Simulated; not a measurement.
Relaxation of a periodic cell of 36 atoms, H₃C₂N (contents 6 CH3CN, density as packed 0.60 g/cm³ with natural masses), to a largest force component of 0.3 eV/Å in at most 15 steps.

Theory: DFT PBE-D3(BJ), scalar-relativistic, plane waves, PAW. Settings: accuracy low, cutoff 420 eV, k mesh 1x1x1, fermi-dirac smearing 0.02 eV, no spin polarisation.

```xyz
36
Lattice="8.7876 0.0000 0.0000 0.0000 8.7876 0.0000 0.0000 0.0000 8.7876" Properties=species:S:1:pos:R:3:forces:R:3
C 1.694 0.369 8.736 0.21 -0.17 -0.38
C 2.150 0.455 7.350 0.82 0.06 -1.19
N 2.518 0.525 6.233 -0.18 0.18 1.92
H 2.062 1.224 9.306 0.00 0.09 0.11
H 0.603 0.365 8.772 -0.12 0.00 0.01
H 2.066 -0.548 9.197 0.06 -0.09 0.12
C 2.690 4.459 4.989 -0.02 0.46 0.00
C 2.282 5.861 4.960 -0.40 1.34 -0.04
N 1.953 6.992 4.936 0.22 -1.95 -0.16
H 2.524 3.999 4.013 -0.16 -0.12 -0.12
H 3.750 4.382 5.238 0.23 0.00 0.07
H 2.112 3.915 5.738 -0.14 -0.14 0.09
C 8.187 0.668 5.993 0.00 0.32 0.20
C 8.641 1.827 6.758 0.21 1.25 0.43
N 9.007 2.762 7.375 -0.71 -1.27 -0.99
H 9.034 0.024 5.750 0.20 -0.07 -0.12
H 7.464 0.094 6.575 -0.20 -0.07 0.11
H 7.714 0.993 5.065 -0.08 0.15 -0.12
C 6.759 7.964 2.321 -0.44 0.11 -0.05
C 5.392 8.422 2.083 -1.43 0.45 -0.22
N 4.290 8.792 1.892 1.73 -0.55 0.22
H 7.222 8.558 3.111 0.12 0.06 0.12
H 6.756 6.916 2.624 0.06 -0.16 0.06
H 7.353 8.066 1.410 0.15 -0.03 -0.13
C 3.786 5.397 0.109 -0.42 -0.04 0.11
C 2.401 5.282 0.560 -1.55 -0.11 0.50
N 1.284 5.190 0.923 1.78 0.39 -0.69
H 4.099 6.442 0.121 0.03 0.20 0.02
H 4.443 4.824 0.765 0.10 -0.11 0.12
H 3.882 5.013 -0.909 0.00 -0.08 -0.17
C 7.194 2.860 1.334 0.38 0.04 0.29
C 8.383 2.942 2.178 1.25 0.06 0.92
N 9.342 3.009 2.860 -1.61 -0.30 -0.97
H 6.484 3.642 1.609 -0.13 0.11 0.10
H 7.469 2.987 0.285 0.18 0.07 -0.18
H 6.713 1.888 1.457 -0.15 -0.10 0.03
```

**Question.** Where does it end, and by what steps?

**Answer.** The run ended unconverged. The force dipped under the threshold on the way, but the program's further checks kept it going. Limits of this set-up: coarse k mesh, low accuracy level. After 14 steps the energy has fallen by 1.374 eV; N3 moved furthest, 2.25 Å.

```json
{"step": "0", "energy less start (eV)": "0.0000", "largest force component (eV/Å)": "1.946", "accepted": "yes"}
{"step": "1", "energy less start (eV)": "-0.3672", "largest force component (eV/Å)": "0.448", "accepted": "yes"}
{"step": "2", "energy less start (eV)": "-0.5610", "largest force component (eV/Å)": "0.357", "accepted": "yes"}
{"step": "3", "energy less start (eV)": "-0.7169", "largest force component (eV/Å)": "0.244", "accepted": "yes"}
{"step": "4", "energy less start (eV)": "-0.8468", "largest force component (eV/Å)": "0.420", "accepted": "yes"}
{"step": "5", "energy less start (eV)": "-0.9420", "largest force component (eV/Å)": "0.471", "accepted": "yes"}
{"step": "6", "energy less start (eV)": "-1.0223", "largest force component (eV/Å)": "0.303", "accepted": "yes"}
{"step": "7", "energy less start (eV)": "-1.0822", "largest force component (eV/Å)": "0.232", "accepted": "yes"}
{"step": "8", "energy less start (eV)": "-1.1298", "largest force component (eV/Å)": "0.278", "accepted": "yes"}
{"step": "9", "energy less start (eV)": "-1.1709", "largest force component (eV/Å)": "0.307", "accepted": "yes"}
{"step": "10", "energy less start (eV)": "-1.2147", "largest force component (eV/Å)": "0.307", "accepted": "yes"}
{"step": "11", "energy less start (eV)": "-1.2578", "largest force component (eV/Å)": "0.408", "accepted": "yes"}
{"step": "12", "energy less start (eV)": "-1.3016", "largest force component (eV/Å)": "0.416", "accepted": "yes"}
{"step": "13", "energy less start (eV)": "-1.3404", "largest force component (eV/Å)": "0.447", "accepted": "yes"}
{"step": "14", "energy less start (eV)": "-1.3738", "largest force component (eV/Å)": "0.463", "accepted": "yes"}
```

```xyz
36
Lattice="8.7876 0.0000 0.0000 0.0000 8.7876 0.0000 0.0000 0.0000 8.7876" Properties=species:S:1:pos:R:3
C 2.269 0.628 9.107
C 3.066 1.399 8.164
N 3.713 2.022 7.417
H 1.756 1.307 9.813
H 1.499 0.041 8.576
H 2.930 -0.052 9.663
C 2.037 4.200 4.941
C 1.274 5.425 5.080
N 0.659 6.405 5.198
H 1.624 3.592 4.123
H 3.089 4.429 4.723
H 1.986 3.613 5.868
C 7.976 0.718 5.691
C 8.461 1.730 6.606
N 8.856 2.547 7.333
H 8.604 -0.186 5.732
H 6.940 0.448 5.946
H 8.012 1.120 4.667
C 7.577 7.577 2.504
C 6.286 7.775 1.873
N 5.252 7.921 1.357
H 8.108 8.538 2.590
H 7.462 7.151 3.512
H 8.194 6.888 1.906
C 3.396 5.261 -0.011
C 2.045 5.458 0.479
N 0.968 5.626 0.878
H 3.991 6.169 0.162
H 3.865 4.420 0.516
H 3.380 5.019 -1.081
C 7.081 3.465 1.107
C 8.022 2.784 1.973
N 8.778 2.222 2.656
H 6.777 4.417 1.559
H 7.569 3.657 0.142
H 6.200 2.828 0.944
```

The run took 68 s on 1 thread of Arm Neoverse V1, on a shared host, peak memory 0.53 GiB.
